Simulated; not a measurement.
Results of a calculation; reference values are marked as such.
Species: the lawrencium ion Lr2+. Configuration: [Xe] 4f14 5d10 5f14 6s1 6p6 7s1 6f1 (not the ground configuration).

Level of theory: Dirac Kohn-Sham, PW91, spin-unpolarised, spherical densities, point nucleus; open shells fill j = l - 1/2 first (a radial shooting solver on a logarithmic mesh with Libxc functionals).

Energy parts (eV):
total: -1028164.52
kinetic: 1367385.25
electron-nucleus: -2753088.79
Hartree: 373790.62
exchange-correlation: -16251.59

Orbitals (lengths in bohr, moments of r in powers of bohr; <r^-3> diverges for s and p1/2; r(max) is where P^2 peaks; r(90%) holds 90 % of the orbital's charge):
1s1/2: occ. 2; eigenvalue (eV) -153885.8; r(max) 0.006450; r(90%) 0.0214; <r> 0.01138
2s1/2: occ. 2; eigenvalue (eV) -30082.29; r(max) 0.04031; r(90%) 0.0750; <r> 0.04689
2p1/2: occ. 2; eigenvalue (eV) -29084.36; r(max) 0.02769; r(90%) 0.0643; <r> 0.03730
2p3/2: occ. 4; eigenvalue (eV) -22236.44; r(max) 0.03820; <r^-3> 53710; r(90%) 0.0801; <r> 0.04918
3s1/2: occ. 2; eigenvalue (eV) -7872.796; r(max) 0.1148; r(90%) 0.183; <r> 0.1231
3p1/2: occ. 2; eigenvalue (eV) -7424.480; r(max) 0.1056; r(90%) 0.175; <r> 0.1149
3p3/2: occ. 4; eigenvalue (eV) -5800.164; r(max) 0.1261; <r^-3> 14020; r(90%) 0.204; <r> 0.1361
3d3/2: occ. 4; eigenvalue (eV) -5133.748; r(max) 0.09607; <r^-3> 2523; r(90%) 0.181; <r> 0.1165
3d5/2: occ. 6; eigenvalue (eV) -4830.247; r(max) 0.1013; <r^-3> 1800; r(90%) 0.189; <r> 0.1225
4s1/2: occ. 2; eigenvalue (eV) -2150.957; r(max) 0.2545; r(90%) 0.380; <r> 0.2651
4p1/2: occ. 2; eigenvalue (eV) -1943.535; r(max) 0.2497; r(90%) 0.380; <r> 0.2619
4p3/2: occ. 4; eigenvalue (eV) -1496.743; r(max) 0.2883; <r^-3> 3935; r(90%) 0.435; <r> 0.3018
4d3/2: occ. 4; eigenvalue (eV) -1181.262; r(max) 0.2746; <r^-3> 681.1; r(90%) 0.435; <r> 0.2947
4d5/2: occ. 6; eigenvalue (eV) -1103.668; r(max) 0.2850; <r^-3> 470.7; r(90%) 0.451; <r> 0.3059
4f5/2: occ. 6; eigenvalue (eV) -687.9291; r(max) 0.2364; <r^-3> 123.8; r(90%) 0.440; <r> 0.2873
4f7/2: occ. 8; eigenvalue (eV) -666.0010; r(max) 0.2409; <r^-3> 113.9; r(90%) 0.447; <r> 0.2926
5s1/2: occ. 2; eigenvalue (eV) -523.6720; r(max) 0.5147; r(90%) 0.754; <r> 0.5350
5p1/2: occ. 2; eigenvalue (eV) -436.9965; r(max) 0.5242; r(90%) 0.781; <r> 0.5498
5p3/2: occ. 4; eigenvalue (eV) -318.3135; r(max) 0.5999; <r^-3> 1037; r(90%) 0.899; <r> 0.6330
5d3/2: occ. 4; eigenvalue (eV) -194.5195; r(max) 0.6309; <r^-3> 155.7; r(90%) 0.996; <r> 0.6866
5d5/2: occ. 6; eigenvalue (eV) -177.2003; r(max) 0.6541; <r^-3> 105.2; r(90%) 1.04; <r> 0.7143
5f5/2: occ. 6; eigenvalue (eV) -39.4786; r(max) 0.7546; <r^-3> 16.23; r(90%) 1.49; <r> 0.9524
5f7/2: occ. 8; eigenvalue (eV) -36.7438; r(max) 0.7707; <r^-3> 14.47; r(90%) 1.54; <r> 0.9809
6s1/2: occ. 1; eigenvalue (eV) -96.7831; r(max) 1.069; r(90%) 1.65; <r> 1.162
6p1/2: occ. 2; eigenvalue (eV) -70.0496; r(max) 1.149; r(90%) 1.83; <r> 1.279
6p3/2: occ. 4; eigenvalue (eV) -50.4094; r(max) 1.359; <r^-3> 160.3; r(90%) 2.20; <r> 1.528
6f5/2: occ. 1; eigenvalue (eV) -6.4183; r(max) 4.701; <r^-3> 0.2250; r(90%) 7.90; <r> 5.335
6f7/2: occ. 0; eigenvalue (eV) -6.3803; r(max) 4.753; <r^-3> 0.2199; r(90%) 7.96; <r> 5.385
7s1/2: occ. 1; eigenvalue (eV) -22.4919; r(max) 2.524; r(90%) 3.97; <r> 2.791

The highest occupied level is 6f5/2 at -6.418 eV. The density falls to 0.001 e/bohr^3 at r = 4.68 bohr. Summed over all electrons, <r^2> = 84.55 bohr^2, which gives a Langevin (diamagnetic) susceptibility term of -67 x 10^-6 cm^3/mol.

Run time: the run behind this took 0.27 s of wall time on one thread (processor not recorded).
